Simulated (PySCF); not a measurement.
# Unknown compound

Molecular formula: C$_{4}$H$_{6}$ClF$_{3}$Si. Simulated spectra:

¹H NMR (600 MHz, computed): δ 7.02 (m, 1H), 6.74 (m, 1H), 4.70 (t, 2H), 3.17 (t, 2H).

¹³C{¹H} NMR (computed): δ 143.3 (CH2), 141.1 (C), 133.9 (C), 29.0 (CH2).

Computed data (PySCF): shieldings: GIAO PBE0/pcSseg-1, coordinates at the GFN2-xTB level. Non-relativistic Hamiltonian, equivalent nuclei averaged, no solvent model, single conformer.

Shifts are taken against calculated references (same method and geometry level): ¹H, ¹³C against TMS.

Q: Which of these isomers gave the spectra?
A. FC(F)(F)[C@@H]1CC[Si@@H]1Cl
B. FC(F)(F)[Si@H]1C[C@H](Cl)C1
C. C=C([SiH2]CCl)C(F)(F)F
D. FC(F)(F)[C@@H]1CC[Si@H]1Cl

A: C. 

Rings plus π bonds: 1 (no ring in the answer). 4 carbon signals for 4 carbons: no two carbons are equivalent. Carbon types of the structure: 2 × C, 2 × CH2, leaving 2 H on heteroatoms. δC 143.3: terminal =CH2 carbon; as expected for a trigonal carbon in a double bond. δC 141.1: fully substituted alkene carbon; an sp2 carbon of a C=C bond. δC 133.9: CF3 carbon; 3 electronegative neighbours deshield it. δC 29.0: sp3 CH2 bonded to Cl and Si; the inductive effect lowers its shielding. δH 7.02, 6.74: hydrogen on a terminal =CH2 carbon; attached to an sp2 carbon and in the plane of the double bond.

The others: FC(F)(F)[Si@H]1C[C@H](Cl)C1 would give 3 carbon signals, not 4; FC(F)(F)[C@@H]1CC[Si@H]1Cl would give 6 signals for carbon-bound and other non-exchanging H, not 4; FC(F)(F)[C@@H]1CC[Si@@H]1Cl would give 6 signals for carbon-bound and other non-exchanging H, not 4.

Carbons that carry Cl, above all several Cl atoms, come out too deshielded, partly because spin–orbit coupling is missing. Splittings by ¹⁹F in the carbon and heteronuclear signals aren't shown, as no couplings were computed. Shifts are as computed. Against solution values, carbons near 30 ppm lie about +3 ppm off and those near 130 ppm about +5 ppm; carbons on Cl a further +6 ppm. Of 1309 compounds with measured shifts, 239 miss one by over three times the rms of a fit or turn the order of signals round; such compounds aren't used in these exercises. No couplings were computed; multiplicities are counted from neighbouring protons, with m where these are inequivalent, close in shift, in a saturated or five-membered ring or joined by F or P, and br s for small geminal =CH2 splittings.

Cost: 4 timed runs behind this (PBE0/pcSseg-1 NMR shielding; inputs of 15 atoms) took 60 to 74 s of wall time each, on one thread of Arm Neoverse N1. The hosts were shared, so the times are rough.
